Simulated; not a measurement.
Ca III, 18 electrons, occupied as [Ar] (the NIST ground configuration).

Method: scalar-relativistic Kohn-Sham, LDA (Slater exchange, VWN5 correlation), spin-unpolarised, spherical densities, finite nucleus; Fermi nuclear charge, rms radius 3.4776 fm; computed with a radial shooting solver on a logarithmic mesh with Libxc functionals.

Energy parts (Ry):
| part | energy |
|---|---|
| total | -1356.04228 |
| kinetic | 1364.44000 |
| electron-nucleus | -3203.77670 |
| Hartree | 551.25940 |
| exchange-correlation | -67.96497 |

Orbitals (lengths in bohr, moments of r in powers of bohr):
orbital  occ.  eigenvalue (Ry)   <1/r>
1s          2        -290.5856   19.70
2s          2        -31.50607   4.034
2p          6        -25.73426   3.945
3s          2         -4.56293   1.216
3p          6         -3.16986   1.089
3d          0         -1.18525  0.7626
4s          0         -1.05844  0.4180
4p          0         -0.77117  0.3534
4f          0         -0.26339  0.1424

The highest occupied level is 3p at -43.128 eV. The electron density at the nucleus is 6146 e/bohr^3 (large components only). The density falls to 0.001 e/bohr^3 at r = 2.99 bohr.

The run behind this took 1.4 s of wall time on one thread (processor not recorded).
